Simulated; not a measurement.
A geometry optimisation was started from the structure below. [NbF4]+ (intended: SMILES [F][Nb+]([F])([F])[F]), every atom displaced at random, sigma 0.10 A.

```xyz
5

Nb    -0.0269     0.0259    -0.1179
F      1.1888     0.7933    -0.9917
F      0.9498    -1.1825     1.1659
F     -1.1059    -0.7958    -1.0072
F     -1.0057     1.1591     0.9509
```
Charge +1, spin multiplicity 1.

Task: Where does a relaxation with PBE0/def2-TZVP with def2 ECPs, restricted take it?

Result: After 5 energy evaluations the energy has fallen by 40.0 kcal/mol and the intended bonds are there. The end point (Td): minimum.

Final geometry:
```xyz
5

Nb     0.0000     0.0000     0.0000
F      1.1975     0.8597    -1.0048
F      0.8431    -1.1295     1.0935
F     -1.1148    -0.9121    -1.0525
F     -0.9256     1.1819     0.9638
```

Bonds are judged by distance (1.2 times the sum of covalent radii, 1.32 for bridging hydrogen, 1.5 where pieces are held stiffly; atoms across a flat four-ring of two O, N, S or halogen bridges, and doubly bridged s-block atoms, are not joined).
